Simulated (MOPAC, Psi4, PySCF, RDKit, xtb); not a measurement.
Torsional profile of SMILES [Si](F)([SiH2]CC(F)(F)F)(F)F (C2H4F6Si2). Scanned: dihedral C2–C5–Si6–Si7; all other coordinates were relaxed at GFN2-xTB. Points at φ and −φ are mirror images.

Atom numbering (GFN2-xTB optimised geometry, Å):
```
14

F     -2.5643     0.9665     0.4740
C     -2.1999     0.0288    -0.4175
F     -2.5254    -1.1534     0.1334
F     -3.0131     0.1838    -1.4752
C     -0.7465     0.1115    -0.7660
Si     0.2833    -0.1279     0.8307
Si     2.4966    -0.0044     0.2913
F      3.0664    -1.0523    -0.7598
F      3.0423     1.3704    -0.2910
F      3.4259    -0.2392     1.5567
H     -0.5435    -0.6574    -1.5120
H     -0.5751     1.0829    -1.2304
H     -0.0535    -1.4415     1.3924
H     -0.0933     0.9322     1.7735
```

MMFF94 // GFN2-xTB (RDKit); UFF // GFN2-xTB (RDKit); PM6, restricted, heats of formation // GFN2-xTB (MOPAC); GFN1-xTB // GFN2-xTB (xtb); RMP2/3-21G = restricted MP2 (frozen core)/3-21G // GFN2-xTB (PySCF); PBE-D3(BJ)/def2-SVP // GFN2-xTB (Psi4).

Energies in eV, each method relative to its own lowest point.

```
φ / °  MMFF94    UFF    PM6  GFN1-xTB  RMP2/3-21G  PBE-D3(BJ)/def2-SVP
-----  ------  -----  -----  --------  ----------  -------------------
-165    0.235  0.020  0.007     0.021       0.098                0.072
-150    0.252  0.052  0.023     0.034       0.092                0.082
-135    0.294  0.113  0.041     0.067       0.122                0.112
-120    0.265  0.117  0.049     0.073       0.126                0.110
-105    0.210  0.108  0.051     0.057       0.109                0.095
-90     0.134  0.081  0.046     0.030       0.077                0.060
-75     0.052  0.029  0.031     0.014       0.047                0.023
-60     0.004  0.007  0.031     0.000       0.013                0.002
-45     0.000  0.031  0.050     0.000       0.000                0.000
-30     0.017  0.066  0.072     0.026       0.027                0.015
-15     0.049  0.105  0.086     0.057       0.080                0.044
0       0.072  0.128  0.091     0.075       0.120                0.066
15      0.049  0.105  0.086     0.057       0.080                0.044
30      0.017  0.066  0.072     0.026       0.027                0.015
45      0.000  0.031  0.050     0.000       0.000                0.000
60      0.004  0.007  0.031     0.000       0.013                0.002
75      0.052  0.029  0.031     0.014       0.047                0.023
90      0.134  0.081  0.046     0.030       0.077                0.060
105     0.210  0.108  0.051     0.057       0.109                0.095
120     0.265  0.117  0.049     0.073       0.126                0.110
135     0.294  0.113  0.041     0.067       0.122                0.112
150     0.252  0.052  0.023     0.034       0.092                0.082
165     0.235  0.020  0.007     0.021       0.098                0.072
180     0.222  0.000  0.000     0.019       0.110                0.072
```

Root-mean-square difference from the PBE-D3(BJ)/def2-SVP profile, itself a level with limits, after the best constant shift (eV): MMFF94 0.073, UFF 0.036, PM6 0.048, GFN1-xTB 0.024, RMP2/3-21G 0.012.

MMFF94 has few fitted parameters for silicon.
